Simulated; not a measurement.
Reactions of `C#CS[SiH3]`.

Calculated with an electronic-structure code (gas phase, PBE0-D4/def2-TZVP geometries, no zero-point term in ΔE). CBS: MP2 limit from def2 TZ/QZ plus the TZ coupled-cluster correction, frozen cores. This one scheme is used for every species. Functionals use def2-TZVPP. For Ga, Ge outer-core shells are correlated without core-valence functions, which leaves a few kJ/mol of doubt a bond. Scalar relativity is left out up to krypton. Each species was taken in one conformer, which may not be the lowest.

| reaction | CCSD/CBS(def2) (eV) | r2SCAN-D4 (eV) | PBE0-D4 (eV) | HF/CBS(def2) (eV) |
| --- | --- | --- | --- | --- |
| `C#CS[SiH3]` + `OB(O[SiH3])O[SiH3]` → `[SiH3]OB(O[SiH3])O[SiH3]` + `C#CS` | -0.48 | -0.39 | -0.32 | -0.66 |
| `C#CS[SiH3]` → `C#C[SiH2]S` | -0.81 | -0.70 | -0.67 | -0.85 |
| `C#CS[SiH3]` → `SC1=C[SiH2]1` | 0.37 | 0.17 | 0.13 | 0.53 |
| `C#CS[SiH3]` → `C#CS` + `[SiH2]` | 3.01 | 3.28 | 3.19 | 2.86 |
| `C#CS[SiH3]` + `[OH][GaH][F]` → `[F][GaH][O][SiH3]` + `C#CS` | -0.50 | -0.42 | -0.36 | -0.73 |
| `C#CS[SiH3]` + `F[C]1=C[CH2][AlH]1` → `F[C]1=C([SiH3])[CH2][AlH]1` + `C#CS` | 0.53 | 0.53 | 0.54 | 0.57 |
| `C#CS[SiH3]` → `S=C1C[SiH2]1` | 0.74 | 0.50 | 0.48 | 1.04 |
| `C#CS[SiH3]` → `C1=CS[SiH2]1` | -1.13 | -1.22 | -1.32 | -0.96 |
| `C#CS[SiH3]` + `C[O][Zn][OH]` → `C[O][Zn][O][SiH3]` + `C#CS` | -0.54 | -0.44 | -0.38 | -0.80 |
| `C#CS[SiH3]` + `[OH][GeH2][SH]` → `[SiH3][O][GeH2][SH]` + `C#CS` | -0.46 | -0.37 | -0.32 | -0.62 |

Question: Give the CCSD(T)/CBS values in the same order. (An estimate is asked.)

Answer: Computed: -0.45, -0.79, 0.36, 3.06, -0.45, 0.52, 0.68, -1.15, -0.49, -0.43 eV.

Largest T1 diagnostic: 0.017, for `C[O][Zn][OH]`.

Wall-clock times of runs on species here (3 to 16 atoms): PBE0-D4/def2-TZVPP single point (17 runs), 0.25 to 6 s each on 2 to 4 threads, plus one NVIDIA H100 GPU for 3 of the runs; PBE0-D4/def2-TZVP vibrational analysis (14 runs), 0.9 s to 4.1 min each on 2 to 4 threads, plus one NVIDIA H100 GPU for 3 of the runs. They ran on various AMD EPYC, Arm Neoverse and Intel Xeon processors (where recorded). Some hosts and some GPUs were shared, and the program was a development build.
